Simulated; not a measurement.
Values are calculated unless marked as measured or tabulated.
Task: Species: Pu79+. Configuration: [Ne] 3s2 3p3 (the NIST ground configuration). Level of theory: scalar-relativistic Kohn-Sham, PBE, spin-polarised, spherical densities, finite nucleus; open shells are filled with parallel spins first (spin-orbit coupling, left out, can overturn this in heavy ions); Fermi nuclear charge, rms radius 5.8948 fm (a radial shooting solver on a logarithmic mesh with Libxc functionals). Some entries of the table are withheld. Estimate them.

| orbital | occ. | eigenvalue (eV) | <r> (bohr) | r(max) (bohr) |
|---|---|---|---|---|
| 1s up | 1 | -129683.0 | 0.01322 | 0.007816 |
| 1s down | 1 | -129667.3 | 0.01322 | 0.007816 |
| 2s up | 1 | -30253.44 | 0.05498 | (1) |
| 2s down | 1 | -30242.17 | 0.05497 | (2) |
| 2p up | 3 | -26252.75 | 0.05133 | 0.03987 |
| 2p down | 3 | -26236.93 | 0.05133 | 0.03989 |
| 3s up | 1 | -12141.41 | 0.1343 | 0.1271 |
| 3s down | 1 | -12091.30 | 0.1344 | 0.1271 |
| 3p up | 3 | -10990.94 | 0.1360 | 0.1285 |
| 3p down | 0 | -10941.47 | 0.1361 | 0.1285 |

Result: 
(1) 2s up r(max) (bohr): 0.04651
(2) 2s down r(max) (bohr): 0.04652

Timing: the calculation behind this took 0.1 s of wall time on one thread (processor not recorded).
